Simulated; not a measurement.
Gas-phase electronic energies from the program, PBE0-D4/def2-TZVP geometries. CCSD(T)/CBS adds triple-zeta CCSD(T) − MP2 to the extrapolated MP2 energy (def2 sets, frozen cores). DFT in def2-TZVPP. Elements past krypton have def2 core potentials. For Ge, Sn outer-core shells are correlated without core-valence functions, which leaves a few kJ/mol of doubt a bond. Scalar relativity is left out up to krypton. One conformer a species, not always the lowest.

Consider the redistribution: `[OH][GeH2][CH2][SiH](O)F` + `[OH][SnH3]` → `[OH][GeH2][SnH3]` + `OC[SiH](O)F`.

```
             level  ΔE (kJ/mol)
           ωB97X-V        107.1
CCSD(T)/def2-TZVPP        114.2
```

(1) What does CCSD(T)/CBS give? (Best estimate.)

Largest T1 diagnostic among the species: 0.014.

## Answers

(1) The program gave: +115.6 kJ/mol. The listed levels differ from it by -8.5, -1.4 kJ/mol.

The D4 term adds +6.8 kJ/mol with B3LYP and +3.6 kJ/mol with PBE0; it sums over pairs of atoms, weighted by their polarisabilities, and B3LYP, whose exchange is more repulsive, gets the larger term. In def2-TZVPP, CCSD(T) changes the Hartree–Fock value by +11.8 kJ/mol (the triples alone add +2.6 kJ/mol) and MP2 changes it by +21.5 kJ/mol.

B3LYP here is the variant with VWN-RPA as its local correlation; programs differ in this.

CCSD(T)/CBS has its own doubt, a few kJ/mol and more with outer-core shells, so smaller differences from it don't rank the levels.

Wall-clock times of runs on species here (6 to 13 atoms): PBE0-D4/def2-TZVPP single point (4 runs), 0.8 to 3.3 s each on 2 to 4 threads, plus one NVIDIA H100 GPU for one of the runs; PBE0-D4/def2-TZVP vibrational analysis (3 runs), 21 s to 1.7 min each on 4 threads. They ran on AMD EPYC 7R13 or Arm Neoverse V1 (where recorded). Some hosts and some GPUs were shared with other jobs. The program was a development build.
